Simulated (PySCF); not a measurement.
Constitutional and geometric isomers with formula C3H6Si. Gas-phase values, no solvent. One relaxed conformer stands for each flexible species; it need not be the lowest. Strings in code marks are SMILES.

Method: PBE-D3(BJ)/def2-TZVP (PySCF). All candidates: neutral, multiplicity 1. 

```json
{
  "LUMO": "-1.02 eV",
  "HOMO": "-6.89 eV",
  "HOMO–LUMO gap": "5.87 eV"
}
```

### Question
Say which member has these values.
A) `C#C[SiH2]C`
B) `CC1=C[SiH2]1`
C) `C1=[SiH]CC1`
D) `C=C1C[SiH2]1`

### Answer
A, `C#C[SiH2]C`. The others give `C1=[SiH]CC1`: -1.66 eV, -4.98 eV, 3.32 eV; `C=C1C[SiH2]1`: -1.59 eV, -6.10 eV, 4.50 eV; `CC1=C[SiH2]1`: -1.00 eV, -6.06 eV, 5.06 eV
